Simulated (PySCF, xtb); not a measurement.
Se(I)(SMe) (CH3ISSe), SMILES CS[Se]I.

Geometry: PBE0-D3(BJ)/def2-SVP. The structure was generated by enumeration, and PubChem lists no compound with its InChIKey, so it may never have been made. The def2 effective core potentials stand for the cores of I; spin–orbit coupling is left out. One conformer was computed; it need not be the lowest.

These are IEF-PCM-ωB97X/def2-SVP (PySCF 2.14.0) values and carry that method's errors.

The values are the electrostatic part of the solvation free energy, E(continuum) − E(gas) at the gas-phase geometry, in a cavity of scaled van der Waals radii (PySCF's table); cavitation and dispersion terms are not included. In vacuum the orbital gap is 8.07 eV. The dipole moment in vacuum is 2.03 D.

Question: Estimate the values in water (ε = 78.36), toluene (ε = 2.37), acetonitrile (ε = 35.69). (An estimate is asked for; the answer gives what the named calculation found.)

Answer: 
```csv
solvent,ε,ΔG(elec) (kcal/mol),dipole (D),gap (eV)
water,78.36,-3.0,2.66,8.14
toluene,2.37,-1.4,2.32,8.10
acetonitrile,35.69,-2.9,2.64,8.14
```

For comparison, GFN2-xTB/ALPB(water) (xtb, at the GFN2-xTB geometry, all terms of that model) gives -0.8 kcal/mol.
